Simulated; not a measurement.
All-electron atom: Ac4+ in [Hg] 6p5. Calculated with a radial shooting solver on a logarithmic mesh with Libxc functionals: Dirac Kohn-Sham, XLYP, spin-unpolarised, spherical densities, finite nucleus; open shells fill j = l - 1/2 first; Fermi nuclear charge, rms radius 5.6697 fm.

Normalised radial functions P(r) = r R(r) (large component), r in bohr:

| r | 5d3/2 | 5d5/2 | 6p1/2 |
|---|---|---|---|
| 0.002458 | 0.0004 | 0.0002 | 0.0212 |
| 0.003848 | 0.0011 | 0.0006 | 0.0341 |
| 0.005974 | 0.0032 | 0.0019 | 0.0549 |
| 0.009276 | 0.0093 | 0.0063 | 0.0868 |
| 0.0144 | 0.0260 | 0.0196 | 0.1287 |
| 0.02254 | 0.0703 | 0.0576 | 0.1642 |
| 0.035 | 0.1674 | 0.1462 | 0.1439 |
| 0.05435 | 0.3288 | 0.3029 | 0.0081 |
| 0.08507 | 0.4551 | 0.4440 | -0.1956 |
| 0.1321 | 0.2493 | 0.2790 | -0.1645 |
| 0.2051 | -0.3762 | -0.3251 | 0.2144 |
| 0.3184 | -0.6091 | -0.6185 | 0.2322 |
| 0.4984 | 0.3077 | 0.2268 | -0.3831 |
| 0.7739 | 1.1707 | 1.1324 | -0.2595 |
| 1.202 | 0.8561 | 0.8883 | 0.6660 |
| 1.881 | 0.2254 | 0.2520 | 0.8302 |
| 2.92 | 0.0186 | 0.0230 | 0.2955 |
| 4.534 | 0.0003 | 0.0004 | 0.0286 |

5d3/2: eigenvalue -117.74 eV, 2 radial nodes at r = 0.160, 0.445 bohr, <r> = 0.943 bohr, 90 % of the charge inside 1.38 bohr. 5d5/2: eigenvalue -111.53 eV, 2 radial nodes at r = 0.166, 0.458 bohr, <r> = 0.972 bohr, 90 % of the charge inside 1.42 bohr. 6p1/2: eigenvalue -57.626 eV, 4 radial nodes at r = 0.0553, 0.163, 0.382, 0.881 bohr, <r> = 1.74 bohr, 90 % of the charge inside 2.48 bohr.

Time and hardware: the calculation behind this took 0.29 s (wall time) on one thread of Intel Xeon Platinum 8259CL. The host was shared with other jobs.
